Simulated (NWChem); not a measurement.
Species: Al2H6; SMILES of its parts [AlH3].[AlH3]

```xyz
8

Al     0.0000     1.3158     0.0000
Al     0.0000    -1.3158     0.0000
H      0.0000     0.0000     1.1491
H      1.4223     2.0025     0.0000
H     -1.4223     2.0025     0.0000
H      0.0000     0.0000    -1.1491
H      1.4223    -2.0025     0.0000
H     -1.4223    -2.0025     0.0000
```
Atoms are numbered in this order, from 1.

Program: NWChem. The geometry was optimised at B3LYP/6-31G* (spherical d). LC-ωPBE (HJS hole) with def2-SVP; x = 1 − exp(−ω/0.25 bohr⁻¹) is a scale chosen for this fit.

```
row           x  −ε(HOMO) (eV)
--------  -----  -------------
ω = 0.10  0.330           8.82
ω = 0.20  0.551       withheld
ω = 0.35  0.753          11.19
ω = 0.40  0.798          11.46
ω = 0.80  0.959          12.43
```

Q: Fit a straight line of the last column on the one before it, predict the withheld value, and compare with the run.

A: 
1. Means of the 4 shown rows: x = 0.7100, y = 10.975. Slope Σ(x − x̄)(y − ȳ)/Σ(x − x̄)² = 1.233/0.2160 = 5.709; intercept 6.922.
2. The shown rows scatter about the line by 0.025 (root mean square); the largest residual is +0.03, at ω = 0.80.
3. At x = 0.551 (ω = 0.20; inside the shown range) the line gives 10.07.
4. The run gives 9.99, -0.08 from the line, 3.2 times the scatter.
